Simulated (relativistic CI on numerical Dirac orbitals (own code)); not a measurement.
Bk4+ (5f7) in a crystal field

Calculated by Dirac-Coulomb-Breit CI, separate exchange-only KLI orbitals for each configuration, model QED (radiative potential, 1s self-energy scaled to tabulated hydrogen-like ionisation energies), valence Slater integrals scaled by 0.85, one configuration in a parametric crystal field (own radial code).

Field parameters in Wybourne normalisation. The field is a parameter set, without covalency.

S is read from ⟨S²⟩ = S(S + 1).

Powder χT (cm³ K mol⁻¹) by Van Vleck's formula, with temperature-independent terms:

```csv
Field,2 K,5 K,10 K,20 K,50 K,100 K,200 K,300 K
"C2v, B20 = -300, B22 = -450, B40 = 130, B42 = -430, B44 = -1230, B60 = -1570, B62 = -600, B64 = 1100, B66 = 2370 cm⁻¹",5.99,6.4,6.85,7.17,7.3,7.32,7.33,7.33
"D4h, B20 = 40, B40 = 7490, B44 = -3770, B60 = 2000, B64 = -2300 cm⁻¹",3.63,4.38,5.5,6.64,7.21,7.3,7.32,7.32
```

**Question.** For D4h, B20 = 40, B40 = 7490, B44 = -3770, B60 = 2000, B64 = -2300 cm⁻¹: what effective moment follows at 300 K?

**Answer.** μ_eff = √(8χT) = 7.65 μB. The LS value g√(J(J + 1)) of the free ion's ⁸S°7/2 level is 7.94 μB. The level holds only 78 % of that term, so intermediate coupling accounts for much of any difference.
